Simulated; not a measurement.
Results of a calculation; reference values are marked as such.
Charge is removed step by step from the 6p3/2 level of the americium ion Am3+, starting from [Hg] 5f6 6p(1/2: 2, 3/2: 4). Code: a radial shooting solver on a logarithmic mesh with Libxc functionals. Model: Dirac Kohn-Sham, LDA (Slater exchange, Perdew-Wang correlation), spin-unpolarised, spherical densities, finite nucleus; open shells fill j = l - 1/2 first; Fermi nuclear charge, rms radius 5.9048 fm.

removed (e)  E - E(0) (eV)  eigenvalue (eV)  E minus straight line (eV)
0                    0.000          -45.971                       0.000
0.25                11.864          -48.944                      -1.130
0.5                 24.475          -51.954                      -1.513
0.75                37.843          -54.997                      -1.139
1                   51.976          -58.073                       0.000

Removing the whole electron costs 51.976 eV by Delta-SCF, against 45.971 eV from minus the eigenvalue at the starting occupation. Slater's transition state (half an electron removed) gives 51.954 eV. Integrating minus the eigenvalue over the occupation (Janak's theorem) gives 51.976 eV. The mean slope of the eigenvalue, de/dn, is 12.1 eV per electron.

Timing: 5 timed runs behind this took 0.2 to 0.21 s of wall time each (median 0.21 s), on one thread (processor not recorded).
